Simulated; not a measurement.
Reaction R1 → P1 + P2, each structure at its B3LYP-D3(BJ)/def2-TZVP stationary point, reached from a drawn start (curvature not checked).
R1, F5Re (SMILES [F][Re]([F])([F])([F])[F]) (charge 0, multiplicity 3, Z-matrix in Å and degrees):
```
Re
F 1 1.8233
F 1 1.8233 2 119.97
F 1 1.8234 2 120.01 3 179.99
F 1 1.9072 2 90.00 3 90.00
F 1 1.9073 2 90.01 5 179.99
```
P1, F4Re (SMILES [F][Re]([F])([F])[F]) (charge 0, multiplicity 4):
```xyz
5

Re     0.000     0.000     0.000
F      0.899     0.859     1.401
F      0.855    -0.876    -1.418
F     -0.882     0.895    -1.389
F     -0.871    -0.879     1.406
```
P2: F atom, charge 0, multiplicity 2.

```tsv
level	reaction energy (eV)	cost
SVWN5/def2-TZVPP	5.933	×0.5
BLYP/def2-TZVPP	4.745	×0.9
revPBE/def2-TZVPP	4.603	×1
r2SCAN/def2-TZVPP	4.718	×2
B3LYP/def2-TZVPP	4.501	×1
wB97X-V/def2-TZVPP	4.652	×2
B2PLYP/def2-TZVPP	4.567	×2
MP2/def2-SVP	4.483	-
MP2/def2-TZVPP	4.803	-
SCS-MP2/def2-TZVPP	4.689	-
SCS-MP2/def2-QZVPP	4.789	-
CCSD/def2-TZVPP	4.135	-
CCSD(T)/def2-SVP	4.033	×7
CCSD(T)/def2-TZVPP	4.381	×200
```

P less R. No zero-point or thermal terms; open shells are unrestricted; no spin–orbit coupling. The spin states of the d-block species are the ones drawn and need not be the lowest.

Correlated levels freeze the cores.

Run with Gaussian orbitals. No computed number here is a measurement. Elements past Kr take the def2 small-core potentials, without spin–orbit coupling.

Costs are rough ratios of core time to PBE/def2-TZVPP (about 30 s over the structures, on one shared machine); a dash marks a level with no comparable run of its own.
